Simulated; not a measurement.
Results of a calculation; reference values are marked as such.
Charge is removed step by step from the 7s down level of neutral rutherfordium, starting from [Rn] 5f14 6d2 7s(up 1, down 1). Level of theory: scalar-relativistic Kohn-Sham, PBEsol, spin-polarised, spherical densities, finite nucleus; open shells are filled with parallel spins first (spin-orbit coupling, left out, can overturn this in heavy ions); Fermi nuclear charge, rms radius 5.95 fm (estimated from 0.836 A^(1/3) + 0.57 fm) (a radial shooting solver on a logarithmic mesh with Libxc functionals).

| removed (e) | E - E(0) (eV) | eigenvalue (eV) | E minus straight line (eV) |
|---|---|---|---|
| 0 | 0.000 | -5.244 | 0.000 |
| 0.1 | 0.550 | -5.756 | -0.239 |
| 0.2 | 1.151 | -6.274 | -0.427 |
| 0.3 | 1.804 | -6.799 | -0.562 |
| 0.4 | 2.510 | -7.329 | -0.645 |
| 0.5 | 3.269 | -7.865 | -0.674 |
| 0.6 | 4.082 | -8.407 | -0.650 |
| 0.7 | 4.949 | -8.957 | -0.571 |
| 0.8 | 5.873 | -9.519 | -0.436 |
| 0.9 | 6.852 | -10.088 | -0.245 |
| 1 | 7.886 | -10.524 | 0.000 |

Removing the whole electron costs 7.886 eV by Delta-SCF, against 5.244 eV from minus the eigenvalue at the starting occupation. Slater's transition state (half an electron removed) gives 7.865 eV. Integrating minus the eigenvalue over the occupation (Janak's theorem) gives 7.889 eV. In this scalar-relativistic scheme the density is built from large components alone, so the theorem holds only approximately. The mean slope of the eigenvalue, de/dn, is 5.28 eV per electron.

Time and hardware: 11 timed runs behind this took 0.5 to 0.52 s of wall time each (median 0.51 s), on one thread (processor not recorded).
